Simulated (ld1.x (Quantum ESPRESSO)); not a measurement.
## Pseudopotential generation for tungsten: TM, LDA (PZ), scalar-relativistic.

The input file (ld1.x (Quantum ESPRESSO) 7.5):

```
&input
   title='W', zed=74., rel=1, dft='PZ', iswitch=3,
   config='[Xe] 4f14 5d4 6s2 6p0',
   nld=4, rlderiv=1.80, eminld=-8.0, emaxld=5.0, deld=0.04
 /
 &inputp
   pseudotype=2, tm=.true., lloc=0,
   nlcc=.false.,
   file_pseudopw='W.UPF', file_wfcaegen='ae.wfc', file_wfcncgen='nc.wfc', file_beta='beta', file_chi='chi'
 /
4
5P  2  1   6.00   0.00  1.35  1.35  0.0
5D  3  2   4.00   0.00  1.55  1.55  0.0
4F  4  3  14.00   0.00  0.70  0.70  0.0
5S  1  0   2.00   0.00  1.65  1.65  0.0
 &test
   configts(1)='4f14 5s2 5p6 5d4 6s2 6p0'
 /
```

Command:

```bash
ld1.x < W.in > W.out
```

Output (shortened: banner, matrices, multipoles, cross overlaps and the repeated all-electron block are left out):

```
[... start of the log left out ...]
     s(4D/4D) =  1.000000  <r> =   0.5116  <r2> =    0.3034  r(max) =   0.4531
     s(4F/4F) =  1.000000  <r> =   0.6077  <r2> =    0.4644  r(max) =   0.4257
     s(5D/5D) =  1.000000  <r> =   2.0698  <r2> =    5.2487  r(max) =   1.5045
     s(6S/6S) =  1.000000  <r> =   3.1576  <r2> =   11.3874  r(max) =   2.6404
     s(6P/6P) =  1.000000  <r> =   4.7079  <r2> =   25.9458  r(max) =   3.7469

     ------------------------ End of All-electron run ------------------------

     --------------------- Generating NC pseudopotential ---------------------

      Generating local pot.: lloc=0, matching radius rcloc =   1.6500

      Wfc   5P  rcut= 1.344  Using Troullier-Martins method

      Wfc   5D  rcut= 1.562  Using Troullier-Martins method

      Wfc   4F  rcut= 0.702  Using Troullier-Martins method

     ------------------- End of pseudopotential generation -------------------

     Computing logarithmic derivative in   1.80346

       Warning: n=4, l=3 expected 0 nodes, found 1
       Setting wfc to zero for this iteration
       (This warning will only be printed once per wavefunction)

       Warning: n=2, l=0 expected 1 nodes, found 2
       Setting wfc to zero for this iteration
       (This warning will only be printed once per wavefunction)

 %%%%%%%%%%%%%%%%%%%%%%%%%%%%%%%%%%%%%%%%%%%%%%%%%%%%%%%%%%%%%%%%%%%%%%%%%%%%%%
     Error in routine run_pseudo (1):
     Errors in PS-KS equation
 %%%%%%%%%%%%%%%%%%%%%%%%%%%%%%%%%%%%%%%%%%%%%%%%%%%%%%%%%%%%%%%%%%%%%%%%%%%%%%

     stopping ...
```

The run stopped because the pseudo-atom solver did not find the valence states with the expected number of nodes, which is the usual sign of a ghost state.

The run took about 0.48 s on one core of a shared server CPU.
